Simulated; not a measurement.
The geometry has D2d symmetry (within 0.05 Å) and had no frequency check at the DFT level, so a distortion to lower symmetry isn't ruled out.

GaSi28H36 nanodot (central Si replaced) (charge 0, multiplicity 2)

All values below come from PBE-D3(BJ)/def2-SVP.

```yaml
highest_occupied_spin_orbital: -5.70 eV
dipole_moment: 0.00 D
vertical electron affinity (Delta-SCF): 3.99 eV
total_energy: -273353.67 eV
```

Bonded distances (Å): Ga1–Si2 2.434, Ga1–Si3 2.434, Ga1–Si4 2.434, Ga1–Si5 2.434, Si2–Si6 2.364, Si2–Si8 2.344, Si2–Si11 2.364, Si3–Si7 2.344, Si3–Si9 2.364, Si3–Si12 2.364, Si4–Si10 2.364, Si4–Si14 2.364, Si4–Si15 2.344, Si5–Si13 2.364, Si5–Si16 2.344, Si5–Si17 2.364, Si6–Si18 2.362, Si6–Si20 2.362, Si6–H30 1.514, Si7–Si18 2.360, Si7–Si21 2.360, Si7–H31 1.511, Si8–Si19 2.360, Si8–Si22 2.360, Si8–H32 1.511, Si9–Si19 2.362, Si9–Si23 2.362, Si9–H33 1.514, Si10–Si20 2.362, Si10–Si21 2.362, Si10–H34 1.514, Si11–Si24 2.362, Si11–Si25 2.362, Si11–H35 1.514, Si12–Si26 2.362, Si12–Si27 2.362, Si12–H36 1.514, Si13–Si22 2.362, Si13–Si23 2.362, Si13–H37 1.514, Si14–Si24 2.362, Si14–Si28 2.362, Si14–H38 1.514, Si15–Si26 2.360, Si15–Si29 2.360, Si15–H39 1.511, Si16–Si25 2.360, Si16–Si28 2.360, Si16–H40 1.511, Si17–Si27 2.362, Si17–Si29 2.362, Si17–H41 1.514, Si18–H42 1.511, Si18–H43 1.504, Si19–H44 1.504, Si19–H45 1.511, Si20–H46 1.511, Si20–H47 1.503, Si21–H48 1.511, Si21–H49 1.504, Si22–H50 1.511, Si22–H51 1.504, Si23–H52 1.511, Si23–H53 1.503, Si24–H54 1.503, Si24–H55 1.511, Si25–H56 1.504, Si25–H57 1.511, Si26–H58 1.504, Si26–H59 1.511, Si27–H60 1.503, Si27–H61 1.511, Si28–H62 1.511, Si28–H63 1.504, Si29–H64 1.504, Si29–H65 1.511. Bond angles (°): Si2–Ga1–Si3 106.6, Si2–Ga1–Si4 115.3, Si2–Ga1–Si5 106.6, Si3–Ga1–Si4 106.6, Si3–Ga1–Si5 115.3, Si4–Ga1–Si5 106.6, Ga1–Si2–Si6 105.6, Ga1–Si2–Si8 113.1, Ga1–Si2–Si11 105.6, Si6–Si2–Si8 111.2, Si6–Si2–Si11 109.9, Si8–Si2–Si11 111.2, Ga1–Si3–Si7 113.1, Ga1–Si3–Si9 105.6, Ga1–Si3–Si12 105.6, Si7–Si3–Si9 111.2, Si7–Si3–Si12 111.2, Si9–Si3–Si12 109.9, Ga1–Si4–Si10 105.6, Ga1–Si4–Si14 105.6, Ga1–Si4–Si15 113.1, Si10–Si4–Si14 109.9, Si10–Si4–Si15 111.2, Si14–Si4–Si15 111.2, Ga1–Si5–Si13 105.6, Ga1–Si5–Si16 113.1, Ga1–Si5–Si17 105.6, Si13–Si5–Si16 111.2, Si13–Si5–Si17 109.9, Si16–Si5–Si17 111.2, Si2–Si6–Si18 114.8, Si2–Si6–Si20 113.7, Si2–Si6–H30 109.0, Si18–Si6–Si20 102.2, Si18–Si6–H30 108.3, Si20–Si6–H30 108.6, Si3–Si7–Si18 110.0, Si3–Si7–Si21 110.0, Si3–Si7–H31 111.5, Si18–Si7–Si21 104.7, Si18–Si7–H31 110.3, Si21–Si7–H31 110.3, Si2–Si8–Si19 110.0, Si2–Si8–Si22 110.0, Si2–Si8–H32 111.5, Si19–Si8–Si22 104.7, Si19–Si8–H32 110.3, Si22–Si8–H32 110.3, Si3–Si9–Si19 114.8, Si3–Si9–Si23 113.7, Si3–Si9–H33 109.0, Si19–Si9–Si23 102.2, Si19–Si9–H33 108.3, Si23–Si9–H33 108.6, Si4–Si10–Si20 113.7, Si4–Si10–Si21 114.8, Si4–Si10–H34 109.0, Si20–Si10–Si21 102.2, Si20–Si10–H34 108.6, Si21–Si10–H34 108.3, Si2–Si11–Si24 113.7, Si2–Si11–Si25 114.8, Si2–Si11–H35 109.0, Si24–Si11–Si25 102.2, Si24–Si11–H35 108.6, Si25–Si11–H35 108.3, Si3–Si12–Si26 114.8, Si3–Si12–Si27 113.7, Si3–Si12–H36 109.0, Si26–Si12–Si27 102.2, Si26–Si12–H36 108.3, Si27–Si12–H36 108.6, Si5–Si13–Si22 114.8, Si5–Si13–Si23 113.7, Si5–Si13–H37 109.0, Si22–Si13–Si23 102.2, Si22–Si13–H37 108.3, Si23–Si13–H37 108.6, Si4–Si14–Si24 113.7, Si4–Si14–Si28 114.8, Si4–Si14–H38 109.0, Si24–Si14–Si28 102.2, Si24–Si14–H38 108.6, Si28–Si14–H38 108.3, Si4–Si15–Si26 110.0, Si4–Si15–Si29 110.0, Si4–Si15–H39 111.5, Si26–Si15–Si29 104.7, Si26–Si15–H39 110.3, Si29–Si15–H39 110.3, Si5–Si16–Si25 110.0, Si5–Si16–Si28 110.0, Si5–Si16–H40 111.5, Si25–Si16–Si28 104.7, Si25–Si16–H40 110.3, Si28–Si16–H40 110.3, Si5–Si17–Si27 113.7, Si5–Si17–Si29 114.8, Si5–Si17–H41 109.0, Si27–Si17–Si29 102.2, Si27–Si17–H41 108.6, Si29–Si17–H41 108.3, Si6–Si18–Si7 109.8, Si6–Si18–H42 106.4, Si6–Si18–H43 112.9, Si7–Si18–H42 107.6, Si7–Si18–H43 112.0, H42–Si18–H43 107.8, Si8–Si19–Si9 109.8, Si8–Si19–H44 112.0, Si8–Si19–H45 107.6, Si9–Si19–H44 112.9, Si9–Si19–H45 106.4, H44–Si19–H45 107.8, Si6–Si20–Si10 111.2, Si6–Si20–H46 106.2, Si6–Si20–H47 112.6, Si10–Si20–H46 106.2, Si10–Si20–H47 112.6, H46–Si20–H47 107.6, Si7–Si21–Si10 109.8, Si7–Si21–H48 107.6, Si7–Si21–H49 112.0, Si10–Si21–H48 106.4, Si10–Si21–H49 112.9, H48–Si21–H49 107.8, Si8–Si22–Si13 109.8, Si8–Si22–H50 107.6, Si8–Si22–H51 112.0, Si13–Si22–H50 106.4, Si13–Si22–H51 112.9, H50–Si22–H51 107.8, Si9–Si23–Si13 111.2, Si9–Si23–H52 106.2, Si9–Si23–H53 112.6, Si13–Si23–H52 106.2, Si13–Si23–H53 112.6, H52–Si23–H53 107.6, Si11–Si24–Si14 111.2, Si11–Si24–H54 112.6, Si11–Si24–H55 106.2, Si14–Si24–H54 112.6, Si14–Si24–H55 106.2, H54–Si24–H55 107.6, Si11–Si25–Si16 109.8, Si11–Si25–H56 112.9, Si11–Si25–H57 106.4, Si16–Si25–H56 112.0, Si16–Si25–H57 107.6, H56–Si25–H57 107.8, Si12–Si26–Si15 109.8, Si12–Si26–H58 112.9, Si12–Si26–H59 106.4, Si15–Si26–H58 112.0, Si15–Si26–H59 107.6, H58–Si26–H59 107.8, Si12–Si27–Si17 111.2, Si12–Si27–H60 112.6, Si12–Si27–H61 106.2, Si17–Si27–H60 112.6, Si17–Si27–H61 106.2, H60–Si27–H61 107.6, Si14–Si28–Si16 109.8, Si14–Si28–H62 106.4, Si14–Si28–H63 112.9, Si16–Si28–H62 107.6, Si16–Si28–H63 112.0, H62–Si28–H63 107.8, Si15–Si29–Si17 109.8, Si15–Si29–H64 112.0, Si15–Si29–H65 107.6, Si17–Si29–H64 112.9, Si17–Si29–H65 106.4, H64–Si29–H65 107.8.
Charge 0, spin multiplicity 2.
